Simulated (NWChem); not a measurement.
System: AlH4OF; SMILES of its parts O.[AlH2][F]

```xyz
7

Al     0.6914    -0.2898     0.0090
H      1.4992    -0.3569     1.3718
H      1.3842    -0.1107    -1.4168
F     -0.7964    -1.1163    -0.0022
O     -0.3875     1.4110     0.0735
H     -1.2789     1.0209     0.0703
H     -0.3252     1.9732    -0.7105
```
Atoms are numbered in this order, from 1.

All runs use the structure optimised with PBE0/def2-SVP.

Task: List the 4 lowest vertical singlet excitations from PBE/6-31G* (spherical d), full TDDFT (NWChem).

Result: 
```
state  energy (eV)  oscillator strength  leading excitation (squared amplitude)
-----  -----------  -------------------  --------------------------------------
S1            5.55                0.000                      HOMO → LUMO (1.00)
S2            6.67                0.002                    HOMO → LUMO+1 (0.99)
S3            7.23                0.125                    HOMO−1 → LUMO (0.87)
S4            7.38                0.001                    HOMO−2 → LUMO (0.60)
```
